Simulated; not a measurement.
Reaction (redistribution): `C=C(F)O[SiH3]` + `C[SiH2]N[SiH2]F` → `F[SiH2]N[SiH3]` + `C=C(F)O[SiH2]C`

Gas-phase electronic energies from the program, PBE0-D4/def2-TZVP geometries. CCSD(T)/CBS is the MP2 limit (def2-TZVPP, def2-QZVPP) plus CCSD(T) − MP2 in def2-TZVPP, frozen cores. This one scheme is used for every species. Functionals use def2-TZVPP. B3LYP here is the variant with VWN-RPA as its local correlation; programs differ in this. Each species was taken in one conformer, which may not be the lowest.

Is it downhill or uphill in electronic energy at CCSD(T)/CBS, and by how much? (Estimate.)

Computed: Downhill: ΔE = -3.5 kJ/mol.

What do these levels give: PBE0-D4, B3LYP, HF/def2-TZVPP, MP2/def2-TZVPP, SCS-MP2/def2-TZVPP, CCSD/CBS(def2)? (Estimate.)

Computed: PBE0-D4 -4.1, B3LYP -3.8, HF/def2-TZVPP -3.6, MP2/def2-TZVPP -3.4, SCS-MP2/def2-TZVPP -3.2, CCSD/CBS(def2) -3.5 kJ/mol.

Largest T1 diagnostic among the species: 0.012.

Wall times of runs on species here: CCSD(T)/def2-TZVPP single point (4 runs), 2 s to 4.8 min each. They ran on 2 to 4 threads of various AMD EPYC and Arm Neoverse processors, plus one NVIDIA H100 GPU for 2 of the runs. Shared hosts and GPUs; development build.
